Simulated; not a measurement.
Start from `BC(=C)O[SiH2]F` and change one atom or group to get `C=CO[SiH2]F`.

PBE0-D4/def2-TZVP geometries, multiplicity 1. Each molecule was computed in one conformer, which needn't be the lowest.

```tsv
property	`BC(=C)O[SiH2]F`
HOMO energy (ωB97M-V/def2-TZVPP) / eV	-9.83
LUMO energy (ωB97M-V/def2-TZVPP) / eV	-0.44
HOMO energy (PBE/def2-TZVPP) / eV	-6.53
size of the dipole moment (PBE/def2-TZVPP) / D	1.50
LUMO energy (PBE/def2-TZVPP) / eV	-3.39
HOMO energy (B3LYP/def2-TZVPP) / eV	-7.42
```

Question: Give the same properties after the change, and the shifts. (Best estimate.)

Answer: Computed: 
```csv
property,`C=CO[SiH2]F`,shift
HOMO energy (ωB97M-V/def2-TZVPP) / eV,-9.52,0.31
LUMO energy (ωB97M-V/def2-TZVPP) / eV,2.16,2.60
HOMO energy (PBE/def2-TZVPP) / eV,-6.08,0.45
size of the dipole moment (PBE/def2-TZVPP) / D,1.17,-0.33
LUMO energy (PBE/def2-TZVPP) / eV,-0.75,2.64
HOMO energy (B3LYP/def2-TZVPP) / eV,-7.03,0.39
```

With PBE0 the HOMO rises by 0.39 eV and the LUMO rises by 2.71 eV, so the gap widens by about 2.32 eV. PBE moves the HOMO by 0.45 eV and ωB97M-V by 0.31 eV. Dipoles are sizes alone; their direction can turn.

B3LYP here is the variant with VWN-RPA as its local correlation; programs differ in this.

Positive LUMOs are unbound, so they and the gaps depend on the basis.

Wall times of runs on species here (10 to 12 atoms): PBE0-D4/def2-TZVPP single point (2 runs), 2.2 to 2.9 s each; wB97M-V/def2-TZVPP single point (2 runs), 8.5 to 11 s each; PBE0-D4/def2-TZVP relaxation (2 runs), 25 to 33 s each. They ran on 4 threads of Arm Neoverse V1 or Arm Neoverse V2. The hosts were shared, and the program was a development build.
